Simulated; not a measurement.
Reactions of `C[O][In]([CH3])[CH](C)C`.

Gas-phase electronic energies from the program, PBE0-D4/def2-TZVP geometries. CCSD(T)/CBS is the MP2 limit (def2-TZVPP, def2-QZVPP) plus CCSD(T) − MP2 in def2-TZVPP, frozen cores. This one scheme is used for every species. DFT in def2-TZVPP. B3LYP here is the variant with VWN-RPA as its local correlation; programs differ in this. Elements past krypton have def2 core potentials. For In outer-core shells are correlated without core-valence functions, which leaves a few kJ/mol of doubt a bond. Each species was taken in one conformer, which may not be the lowest.

| reaction | CCSD(T)/CBS(def2) (kcal/mol) |
| --- | --- |
| `C[O][In]([CH3])[CH](C)C` + `C=CCN[SiH3]` → `C=CCN([SiH3])C(C)C` + `C[O][InH][CH3]` | ? |
| `C[O][In]([CH3])[CH](C)C` + H–F → `C[O][In]([CH3])[F]` + `CCC` | -23.9 |
| `C[O][In]([CH3])[CH](C)C` + `NC=O` → `C[O][InH][CH3]` + `CC(C)C(N)=O` | -3.7 |
| `C[O][In]([CH3])[CH](C)C` + `[CH3][Al]([OH])[F]` → `CC(C)[O][Al]([CH3])[F]` + `C[O][InH][CH3]` | 11.5 |

Q: Fill in the missing values. (Estimate.)

A: the program gave: `C[O][In]([CH3])[CH](C)C` + `C=CCN[SiH3]` → `C=CCN([SiH3])C(C)C` + `C[O][InH][CH3]`: +8.7 kcal/mol.

Largest T1 diagnostic: 0.016, for `NC=O`.

Wall times of runs on species here (2 to 15 atoms): CCSD(T)/def2-QZVPP single point, 0.75 s on 2 threads; PBE0-D4/def2-TZVP vibrational analysis (8 runs), 1.2 s to 4.2 min each on 2 to 4 threads, plus one NVIDIA H100 GPU for one of the runs. They ran on various AMD EPYC and Arm Neoverse processors (where recorded). Some hosts and some GPUs were shared with other jobs. The program was a development build.
